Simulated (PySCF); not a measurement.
Lowest empty level (eV) of eight silicon and germanium compounds: PBE beside PBE0, computed with PySCF for isolated molecules in the bases named; differences from unrounded values. The eight are the first of their class met in an unordered collection, after screening for sound electronic states; none was chosen by its value. Each molecule has one DFT geometry for both levels.

```json
[
 {"molecule": "B(Me)2(OSiH3) (C2H9BOSi), SMILES CB(C)O[SiH3]", "basis": "def2-TZVP", "PBE0": "0.21", "PBE": "-0.75", "difference": "-0.97"},
 {"molecule": "C4H9FSi, SMILES C[C@H]1C[C@@]1(F)[SiH3]", "basis": "def2-TZVP", "PBE0": "0.70", "PBE": "-0.16", "difference": "-0.86"},
 {"molecule": "C2H6GeN2, SMILES [NH2][Ge@H]1[CH]=N[CH2]1", "basis": "def2-TZVP", "PBE0": "-0.70", "PBE": "-1.77", "difference": "-1.07"},
 {"molecule": "ClH₅O₂Si₂, SMILES Cl[SiH2][SiH](O)O", "basis": "def2-TZVP", "PBE0": "-0.85", "PBE": "-1.70", "difference": "-0.85"},
 {"molecule": "C2H9NSi2, SMILES C1N(C[SiH2]1)[SiH3]", "basis": "def2-TZVP", "PBE0": "-0.06", "PBE": "-0.90", "difference": "-0.84"},
 {"molecule": "CH6ClNSi3, SMILES Cl[Si@H]1C=N[SiH2][SiH2]1", "basis": "def2-TZVP", "PBE0": "-1.78", "PBE": "-2.80", "difference": "-1.02"},
 {"molecule": "BFH5NO2Si, SMILES OB(O)N[SiH2]F", "basis": "def2-TZVP", "PBE0": "0.03", "PBE": "-0.82", "difference": "-0.86"},
 {"molecule": "Si(H)(Cl)(Me)2 (C₂H₇ClSi), SMILES C[SiH](C)Cl", "basis": "def2-TZVP", "PBE0": "0.86", "PBE": "-0.07", "difference": "-0.93"}
]
```

PBE lies below PBE0 in 8 and above it in 0 of the eight; the mean signed difference is -0.93 and the largest -1.07 eV.
